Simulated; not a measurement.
Gas-phase electronic energies from the program, PBE0-D4/def2-TZVP geometries. CCSD(T)/CBS adds triple-zeta CCSD(T) − MP2 to the extrapolated MP2 energy (def2 sets, frozen cores). This one scheme is used for every species. DFT in def2-TZVPP. For Ge outer-core shells are correlated without core-valence functions, which leaves a few kJ/mol of doubt a bond. Scalar relativity is left out up to krypton. Each species was taken in one conformer, which may not be the lowest.

Reaction (cleavage of the Si–Ge bond): `F[SiH]([SiH3])[GeH3]` + CH₃OH → `CO[SiH](F)[SiH3]` + GeH₄

Is it downhill or uphill in electronic energy at CCSD(T)/CBS, and by how much? (Estimate.)

The program gave: Downhill: ΔE = -97.8 kJ/mol.

What do these levels give: B97M-V, BHLYP-D4, PBE-QIDH, PBE, LC-ωPBE, CCSD/def2-TZVPP? (An estimate is asked.)

The calculation gave: B97M-V -103.6, BHLYP-D4 -106.4, PBE-QIDH -96.7, PBE -80.6, LC-ωPBE -96.5, CCSD/def2-TZVPP -103.0 kJ/mol.

Largest T1 diagnostic among the species: 0.013.

Leaving LDA and LC-ωPBE aside and taking each functional with its dispersion term where it has one, the values, not all of them listed here, spread over 28.0 kJ/mol, from CAM-B3LYP-D4 to PBE-D4. LDA lies −9.2 kJ/mol from PBE without D4. From BLYP to BHLYP (50 % exact exchange), in def2-TZVPP and without D4, ΔE moves by −13.6 kJ/mol.

Wall times of runs on species here (5 to 12 atoms): PBE-D4/def2-TZVPP single point (4 runs), 0.8 to 3.3 s each; CAM-B3LYP-D4/def2-TZVPP single point (4 runs), 0.9 to 6 s each; B97M-V/def2-TZVPP single point (4 runs), 2.3 to 14 s each; CCSD(T)/def2-TZVPP single point (4 runs), 2.8 s to 4.5 min each. They ran on 2 to 4 threads of Arm Neoverse V1 (where recorded). Some hosts were shared with other jobs. The program was a development build.
